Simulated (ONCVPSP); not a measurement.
Rb ONCV: all-electron and pseudo phase curves

```json
{
  "Element": "Rb",
  "Generator": "ONCVPSP 4.0.1",
  "Type": "optimised norm-conserving Vanderbilt (ONCV)",
  "Functional": "PBE",
  "Relativity": "scalar-relativistic",
  "Frozen core": "[Ar] 3d10",
  "Valence charge": "9",
  "Reference configuration": "4s2 4p6 (charge +1)",
  "Partial waves": "4s: rc 1.60 bohr, ncon 3, nbas 6, qcut 3.7 1/bohr, 2 projectors, debl 2.9 Ha; 4p: rc 1.95 bohr, ncon 4, nbas 8, qcut 5.5 1/bohr, 2 projectors, debl 0.8 Ha; d scattering state at 0.4 Ha: rc 1.60 bohr, ncon 4, nbas 8, qcut 6 1/bohr, 3 projectors, debl 1.3 Ha; f scattering state at 0.07 Ha: rc 1.90 bohr, ncon 3, nbas 7, qcut 5.5 1/bohr, 1 projector",
  "Local potential": "polynomial inside 1.50 bohr (lpopt 3, dvloc0 0 Ha)",
  "Core correction": "Teter function, fcfact 1.5, rcfact 1.4"
}
```

The phase is arctan(r·R′/R) of the radial function R(r), unwrapped; energies in Ha, scanned from -3 to 5 Ha. A pole is an energy at which the radial function vanishes at the test radius. The pseudo phase is shifted by a multiple of π to meet the all-electron one at the reference energy, and phase errors are pseudo minus all-electron; the curves can meet again beyond the range given. Levels narrower than the energy grid can be missing from the lists of poles.

| channel | radius (bohr) | reference energy (Ha) | poles, all-electron | poles, pseudo | unbroken range about the reference energy with phases within 0.05 rad | phase error 1 Ha above the reference energy (rad) |
| --- | --- | --- | --- | --- | --- | --- |
| s | 1.62 | -1.38 | 0.39 | 0.39 | below 3.9 | -0.000 |
| p | 1.97 | -0.80 | 0.15 | 0.15 | the whole range | -0.000 |
| d | 1.62 | 0.40 | 3.20 | -1.45, 3.20 | above -1.3 | +0.000 |
| f | 1.93 | 0.07 | 3.05 | 3.31 | below 3.5 | +0.013 |

Note: ghosts flagged at negative energy: d at -38.4 eV (a further GHOST(-) flag falls on a real empty level of the atom); GHOST(+) flagged for s at 193.8 eV. A true bound ghost makes a file unfit for plane-wave use.

Phases in the s channel:

```tsv
E (Ha)	all-electron	pseudo
-2.98	0.757	0.756
-2.54	0.336	0.335
-2.10	-0.370	-0.371
-1.66	-0.934	-0.934
-1.22	-1.220	-1.219
-0.78	-1.372	-1.372
-0.34	-1.467	-1.467
0.10	-1.535	-1.535
0.54	-1.588	-1.588
0.98	-1.635	-1.635
1.42	-1.680	-1.680
1.86	-1.728	-1.728
2.30	-1.784	-1.784
2.74	-1.855	-1.857
3.18	-1.959	-1.964
3.62	-2.130	-2.149
4.06	-2.459	-2.534
4.50	-3.090	-3.294
4.94	-3.762	-3.962
```

Time and hardware: the ONCVPSP run behind this took 3.4 s of wall time on one thread (processor not recorded).
